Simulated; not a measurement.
`[SH][GaH][CH2][SbH2]` + `CNC` → `C[N](C)[SbH2]` + `[CH3][GaH][SH]` at 500 K and 1 bar (ligand exchange at the Sb–C bond).

Computed with an electronic-structure code on PBE0-D4/def2-TZVP structures; ΔE is electronic, products minus reactants. CCSD(T)/CBS is the MP2 limit (def2-TZVPP, def2-QZVPP) plus CCSD(T) − MP2 in def2-TZVPP, frozen cores. def2 core potentials past Kr. For Ga, Sb outer-core shells are correlated without core-valence functions, which leaves a few kJ/mol of doubt a bond. Scalar relativity is left out up to krypton. One conformer a species, not always the lowest.

```tsv
species	CCSD(T)/CBS energy (Eh)	H − E (kJ/mol)	S (J/(mol·K))
`[SH][GaH][CH2][SbH2]`	-2603.41620	200.2	467.9
`CNC`	-135.00321	273.8	313.8
`C[N](C)[SbH2]`	-375.59739	294.5	406.0
`[CH3][GaH][SH]`	-2362.81343	175.4	386.5
```

H − E and S are ideal-gas, rigid-rotor, harmonic terms from PBE0-D4/def2-TZVP, for one conformer and one mirror image of each species. 1 Eh = 2625.50 kJ/mol, R = 8.31446 J/(mol·K).

Q: By hand: ΔE, ΔH, ΔS and ΔG.

A: ΔE = (-375.59739) + (-2362.81343) − (-2603.41620) − (-135.00321) = 0.00859 Eh = 22.6 kJ/mol. Δ(H − E) = 294.5 + 175.4 − 200.2 − 273.8 = -4.1, so ΔH = 18.5 kJ/mol. ΔS = 406.0 + 386.5 − 467.9 − 313.8 = 10.8 J/(mol·K). ΔG = 18.5 − 500 × (10.8)/1000 = 13.1 kJ/mol.

Q: By hand: the equilibrium constant, and the temperature at which ΔG would vanish if ΔH and ΔS stayed fixed.

A: log₁₀ K = −ΔG/(RT ln 10) = -1.4. ΔG = 0 at ΔH/ΔS = 1713 K, though so small a ΔS makes that figure unsure.

The number of gas molecules stays the same, so ΔS is small and ΔH decides. A doubt of 5 kJ/mol in ΔE shifts log₁₀ K by 0.5 here. Other conformers and mirror images would add mixing entropy, several J/(mol·K) or more a flexible species. Modes under 60 cm⁻¹, often nearly free rotors, make the harmonic entropy too high. These are equilibria of isolated gas molecules and say nothing of rates. Largest T1 diagnostic: 0.014 (customary marks: 0.02 for closed shells, 0.045 for open ones).

Wall-clock times of runs on species here (8 to 12 atoms): PBE0-D4/def2-TZVPP single point (4 runs), 1.8 to 6 s each; PBE0-D4/def2-TZVP relaxation (4 runs), 12 s to 2.9 min each; MP2/def2-QZVPP single point (4 runs), 12 to 37 s each; PBE0-D4/def2-TZVP vibrational analysis (4 runs), 67 s to 4.4 min each; CCSD(T)/def2-TZVPP single point (4 runs), 26 s to 6.9 min each. They ran on 2 to 4 threads of Arm Neoverse V1 or Arm Neoverse V2 (where recorded). Some hosts were shared with other jobs. The program was a development build.
